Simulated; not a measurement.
Bonds to the group Y in Y-Sb(OH)2. Isolated molecules, 0 K electronic values unless said otherwise. Each species was relaxed from one start; no search for lower structures was made at this level. In the def2 sets, heavy atoms carry core potentials. Strings in code marks are SMILES.

The LUMO from two functionals at the same geometries (B3LYP-D3(BJ)/def2-SVP), both: PBE-D3(BJ)/def2-TZVP and CAM-B3LYP-D3(BJ)/def2-TZVP.

```
species                                         PBE-D3(BJ)/def2-TZVP (eV)  CAM-B3LYP-D3(BJ)/def2-TZVP (eV)
----------------------------------------------  -------------------------  -------------------------------
Y = methyl                                                          -1.49                             0.16
Y = ethyl (`C[CH2][Sb]([OH])[OH]`)                                  -1.55                             0.10
Y = n-butyl (`[OH][Sb]([CH2]CCC)[OH]`)                              -1.53                             0.13
Y = tert-butyl (`C[C](C)(C)[Sb]([OH])[OH]`)                         -1.50                             0.17
Y = cyclopentyl (`C1C[CH](CC1)[Sb]([OH])[OH]`)                      -1.57                             0.05
Y = but-3-enyl                                                      -1.63                             0.04
```

Over these rows, drawn at random from the members with no instability flagged (it was tested for open shells, ions and some series alone), PBE minus CAM-B3LYP-D3(BJ): mean -1.65 eV, from -1.67 eV to -1.62 eV.
